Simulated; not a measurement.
**Energy profile**

The step: CH₅AlClNO ([CH3][NH][Al]([OH])[Cl]) → CH₅N ([CH3][NH2]) + AlClO (still joined by a long Al–N bond); bonds formed: N2–H5; bonds broken: O4–H5; bonds weakened to dative contacts: Al1–N2 (atoms numbered as in the saddle structure below).

```
10
angstrom
Al -1.0601 1.0954 0.7353
N 0.3602 0.3242 -0.2966
C 0.6967 -1.0973 -0.2735
O -1.8720 1.2309 -0.6845
H -0.6068 0.6454 -0.9614
Cl -1.0058 1.3415 2.7976
H 1.1730 0.8909 -0.5068
H -0.2221 -1.6810 -0.1870
H 1.3406 -1.3487 0.5728
H 1.1963 -1.4013 -1.1960
```

Electronic energies by CCSD(T) at an estimated basis limit (MP2 extrapolated from triple and quadruple zeta, plus CCSD(T) − MP2 in triple zeta), on PBE0-D4/def2-TZVP structures; CH5AlClNO, singlet; no counterpoise correction. Basis: def2-TZVPP and def2-QZVPP; cores frozen in the correlated methods. Extrapolation: Hartree–Fock as exp(−7.88 √X), correlation as X^−2.97.

Question: Give the profile in eV, counted from the start structure. (Judge from chemistry; the value comes from the calculation.)

Answer: The calculation gives:
| point | eV |
| --- | --- |
| start structure | 0.000 |
| saddle | 2.279 |
| end structure | 1.817 |
| separated: AlClO (linked as [O][Al][Cl]; Al1, O4, Cl6; singlet) + CH5N (linked as [CH3][NH2]; N2, C3, H5, H7, H8, H9, H10; singlet) | 3.527 |

T1 diagnostic: at most 0.024.

For scale, one of the runs: CCSD(T)/def2-TZVPP, 247 basis functions, launched by `dft run in.yaml --threads 4 --pin off --events-out ev --progress --plain --max-ram 9574MiB`. Time: 4.3 min of wall clock on 4 CPU threads of an AMD EPYC; the host was shared. Peak host memory: 5 GiB.
